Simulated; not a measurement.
Species: the fermium ion Fm77+. Configuration: [Ar] 3d5 (the NIST ground configuration).

Method: Dirac Kohn-Sham, PBEsol, spin-unpolarised, spherical densities, point nucleus; open shells are shared between the two j in proportion to 2j + 1; computed with a radial shooting solver on a logarithmic mesh with Libxc functionals.

Energy parts (eV):
part                       energy
total                  -764985.63
kinetic                1036244.87
electron-nucleus      -1877543.00
Hartree                  84812.32
exchange-correlation     -8499.83

Orbitals (lengths in bohr, moments of r in powers of bohr):
[
 {"orbital": "1s1/2", "occ.": "2", "eigenvalue (eV)": "-148866.2", "<1/r>": "145.0", "<r^2>": "0.0002039", "<r>": "0.01196"},
 {"orbital": "2s1/2", "occ.": "2", "eigenvalue (eV)": "-33675.28", "<1/r>": "37.54", "<r^2>": "0.002935", "<r>": "0.04914"},
 {"orbital": "2p1/2", "occ.": "2", "eigenvalue (eV)": "-32796.73", "<1/r>": "37.30", "<r^2>": "0.001982", "<r>": "0.03930"},
 {"orbital": "2p3/2", "occ.": "4", "eigenvalue (eV)": "-26883.22", "<1/r>": "25.26", "<r^2>": "0.003110", "<r>": "0.05052"},
 {"orbital": "3s1/2", "occ.": "2", "eigenvalue (eV)": "-12731.53", "<1/r>": "14.05", "<r^2>": "0.01790", "<r>": "0.1246"},
 {"orbital": "3p1/2", "occ.": "2", "eigenvalue (eV)": "-12376.30", "<1/r>": "13.91", "<r^2>": "0.01580", "<r>": "0.1160"},
 {"orbital": "3p3/2", "occ.": "4", "eigenvalue (eV)": "-10851.47", "<1/r>": "10.65", "<r^2>": "0.02081", "<r>": "0.1338"},
 {"orbital": "3d3/2", "occ.": "2", "eigenvalue (eV)": "-10379.50", "<1/r>": "10.51", "<r^2>": "0.01510", "<r>": "0.1139"},
 {"orbital": "3d5/2", "occ.": "3", "eigenvalue (eV)": "-10073.52", "<1/r>": "9.920", "<r^2>": "0.01637", "<r>": "0.1191"}
]

The highest occupied level is 3d5/2 at -10073.5 eV. For comparison, the ionisation energy in NIST's Atomic Spectra Database is 10160 eV (theoretical). In exact Kohn-Sham theory the highest level is minus the ionisation energy, but local and semilocal functionals leave it too shallow, through self-interaction and a potential that decays too fast; potentials with the right tail come closer. The density falls to 0.001 e/bohr^3 at r = 0.45 bohr.

Beside tabulated values, note that spin-unpolarised runs miss the spin-polarisation part of the exchange energy of open shells.

Run time: the run behind this took 0.08 s of wall time on one thread (processor not recorded).
